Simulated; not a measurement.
trans-[Co(NH3)2(acac)2]+ (C₁₀H₂₀CoN₂O₄⁺). Total charge 1; triplet. Geometry r2SCAN-D4/def2-SVP.

```
atom    x (Å)    y (Å)    z (Å)
 Co1   0.0000  -0.0003   0.0000
  N2   0.5026   1.5568  -1.0514
  H3   1.3993   1.9612  -0.7603
  H4  -0.2261   2.2705  -0.9600
  H5   0.5673   1.2864  -2.0371
  N6  -0.5025  -1.5578   1.0508
  H7  -1.3996  -1.9615   0.7601
  H8  -0.5664  -1.2886   2.0369
  H9   0.2259  -2.2717   0.9581
 O10  -0.5188  -0.9145  -1.6609
 C11  -1.6878  -1.3713  -1.9054
 C12  -1.7840  -2.3557  -3.0327
 C13  -2.8474  -0.9719  -1.2036
 C14  -2.8750   0.1032  -0.2869
 C15  -4.1816   0.6220   0.2354
 O16  -1.8280   0.7117   0.1236
 H17  -2.8119  -2.6942  -3.2115
 H18  -1.3860  -1.8925  -3.9496
 H19  -1.1394  -3.2233  -2.8188
 H20  -3.8009  -1.4088  -1.5050
 H21  -5.0437   0.0731  -0.1630
 H22  -4.2748   1.6885  -0.0245
 H23  -4.1841   0.5698   1.3360
 O24   0.5185   0.9147   1.6606
 C25   1.6871   1.3730   1.9039
 C26   1.7839   2.3563   3.0321
 C27   2.8467   0.9741   1.2017
 C28   2.8749  -0.1022   0.2866
 C29   4.1817  -0.6219  -0.2341
 O30   1.8281  -0.7119  -0.1228
 H31   2.8084   2.7128   3.1950
 H32   1.1190   3.2118   2.8326
 H33   1.4114   1.8826   3.9544
 H34   3.8000   1.4121   1.5021
 H35   5.0433  -0.0696   0.1605
 H36   4.1832  -0.5763  -1.3349
 H37   4.2768  -1.6867   0.0321
```

Single mean-field runs in def2-TZVP are fitted with def2-universal-jkfit. At HF/STO-3G, HF/def2-TZVP the charge 1 triplet is spin-contaminated (final ⟨S²⟩ up to 2.86, 2.00 for a pure state). The name describes the singlet; other states may take another shape. The order of the spin states hangs on the level: the singlet lies 0.83 eV below the triplet at PBE0-D4/def2-TZVP, but 2.11 eV above it at HF/STO-3G.

(1) Estimate the α-spin orbital energies around the gap (eV) with HF/STO-3G, HF/def2-TZVP, r2SCAN-D4/def2-TZVP, r2SCANh-D4/def2-TZVP, PBE0-D4/def2-TZVP.

Results:

(1) 
```
orbital  HF/STO-3G  HF/def2-TZVP  r2SCAN-D4/def2-TZVP  r2SCANh-D4/def2-TZVP  PBE0-D4/def2-TZVP
 HOMO−5     -14.00        -16.69               -10.73                -11.58             -12.40
 HOMO−4     -13.65        -16.35               -10.59                -11.46             -12.14
 HOMO−3     -12.31        -15.06                -9.91                -10.48             -11.14
 HOMO−2     -11.53        -14.46                -9.33                 -9.72             -10.20
 HOMO−1      -9.98        -12.66                -9.28                 -9.71             -10.16
   HOMO      -9.86        -12.54                -8.31                 -9.18             -10.03
   LUMO       2.17         -1.54                -7.55                 -7.35              -6.78
 LUMO+1       2.39         -0.80                -5.45                 -5.12              -4.71
 LUMO+2       6.78         -0.78                -5.36                 -5.03              -4.63
 LUMO+3       7.03         -0.36                -3.09                 -2.86              -2.92
 LUMO+4       8.11          0.37                -2.70                 -2.42              -2.44
 LUMO+5       9.85          1.19                -2.13                 -1.69              -1.40
 β HOMO      -9.90        -12.47                -9.09                 -9.62             -10.07
 β LUMO       2.19         -0.85                -7.67                 -7.06              -6.35
```

Timing: 5 timed runs behind this (inputs of 37 atoms) took 8 to 12 s of wall time each (median 9 s), on one NVIDIA H100 GPU, with 2 threads of AMD EPYC 7R13. Among them: r2SCAN-D4/def2-TZVP single point, 9 s; r2SCANh-D4/def2-TZVP single point, 11 s; PBE0-D4/def2-TZVP single point, 12 s. Launch command: `dft run in.yaml --threads 2 --pin off --events-out ev --progress --plain --max-ram 22528MiB --backend cuda --devices 0, --max-vram 18GiB`. Each time covers all that its run computed. The hosts and some GPUs were shared, and the program was a development build.
